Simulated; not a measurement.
The C5–H7 bond of CH7BO (SMILES B.CO) is stretched (multiplicity 1, the rest rigid).
Geometry at rest (charge 0, multiplicity 1):
```xyz
10

B     -1.28612    -0.28226    -0.59952
H     -1.70876    -0.75201     0.43020
H     -1.57222     0.87009    -0.78464
H     -1.36847    -1.00158    -1.55995
C      0.79499     0.50931     0.81305
O      0.36802    -0.21635    -0.36034
H      0.34598     0.07549     1.70621
H      0.43840     1.52556     0.67830
H      1.88230     0.49120     0.86493
H      0.69924    -1.12255    -0.33303
```

Correlated levels freeze the cores.

The values were computed with an electronic-structure code (Gaussian orbitals).

FIC-MRCISD+Q on CASSCF(2,2)/cc-pVDZ, total energies (hartree):

```tsv
R (Å)	CASSCF	MRCISD	weight c² of the reference
1.090	-141.473066	-141.898044	0.88443
1.907	-141.369807	-141.787827	0.88367
3.487	-141.312225	-141.725174	0.88441
```

Problem. Add the Davidson correction (E_MRCISD − E_CASSCF)(1 − c²)/c² and give the energies above the first point at the three levels.

Solution. 
Corrections (hartree): -0.055530, -0.055032, -0.053971. Above the first point (kcal/mol):
- R = 1.907 Å: CASSCF 64.8, MRCISD 69.2, with the correction 69.5
- R = 3.487 Å: CASSCF 100.9, MRCISD 108.5, with the correction 109.5

The program is a code for electronic structure.
